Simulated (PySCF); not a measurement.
Ionisation of di-tert-butyl ether

System: di-tert-butyl ether, `CC(C)(C)OC(C)(C)C` (C8H18O). Optimised structure (Å), atoms numbered from 1:
```
C     1.2851    0.8430   -1.2919
C     1.2837   -0.0258   -0.0345
C     1.6650    0.8088    1.1930
C     2.3051   -1.1499   -0.2038
O     0.0725   -0.7412    0.1817
C    -1.2592   -0.2442    0.1029
C    -1.4783    1.0916    0.8125
C    -1.7360   -0.1600   -1.3510
C    -2.0596   -1.3281    0.8236
H     0.5832    1.6855   -1.2181
H     1.0284    0.2485   -2.1803
H     2.2895    1.2660   -1.4439
H     1.5572    0.1991    2.1020
H     2.7129    1.1372    1.1194
H     1.0438    1.7070    1.3022
H     3.3185   -0.7503   -0.3557
H     2.0333   -1.7743   -1.0670
H     2.3054   -1.7895    0.6905
H    -2.5498    1.3416    0.7972
H    -1.1571    1.0370    1.8624
H    -0.9430    1.9177    0.3238
H    -1.2837    0.6798   -1.8938
H    -2.8282   -0.0288   -1.3867
H    -1.4824   -1.0914   -1.8780
H    -3.1354   -1.0991    0.8213
H    -1.7151   -1.4181    1.8639
H    -1.9015   -2.2973    0.3290
```

Computed at ωB97X-D3(BJ)/ma-def2-SVP // PBE0-D3(BJ)/def2-SVP with PySCF (density fitting, grid level 2). The prefix ma- adds one diffuse s and one diffuse p function on all atoms but H. Thermal corrections: GFN2-xTB frequencies, unscaled, ideal gas at 298.15 K and 1 bar, quasi-RRHO entropy. These were taken at the GFN2-xTB minima.

Frontier levels of the parent: HOMO -9.66 eV, LUMO 1.40 eV.

Oxidation to the radical cation:
- Vertical ionisation energy (electronic): 9.23 eV
- Adiabatic ionisation energy (with zero-point energy): 8.85 eV
- Adiabatic, electronic part: 8.96 eV
- Vertical gap at the product's structure: 8.53 eV
- Inner reorganisation energy (four-point): 700 meV
- Relaxation of product / of parent: 270 / 430 meV
- ⟨S²⟩ of the product: 0.754
- Largest spin populations: O5 0.70, C7 0.10, C4 0.10
- Largest changes of atomic charge: O5 0.39
- Distances that move most (Å): C6–C7 1.528 → 1.559; C2–C4 1.528 → 1.559; C6–C8 1.532 → 1.516; C1–C2 1.528 → 1.515
- Potential in DMF: 6.82 V absolute (solvation -13 → -204 kJ/mol)

Solvents are IEF-PCM continua (electrostatics only, gas-phase structures); absolute potentials refer to an electron at rest in vacuum.

Measured values (NIST Chemistry WebBook, evaluated or the median of agreeing entries): adiabatic ionisation energy 8.88 eV (computed 8.85, difference -0.03).

Caveats: ma-def2-SVP is a small basis, whose errors can reach tens of kJ/mol.

Hardware: 1 thread of Arm Neoverse V1, shared with other jobs. Command: `OMP_NUM_THREADS=1 python redox_run.py task.json out`. Structures, frequencies and single points: 9.9 min.
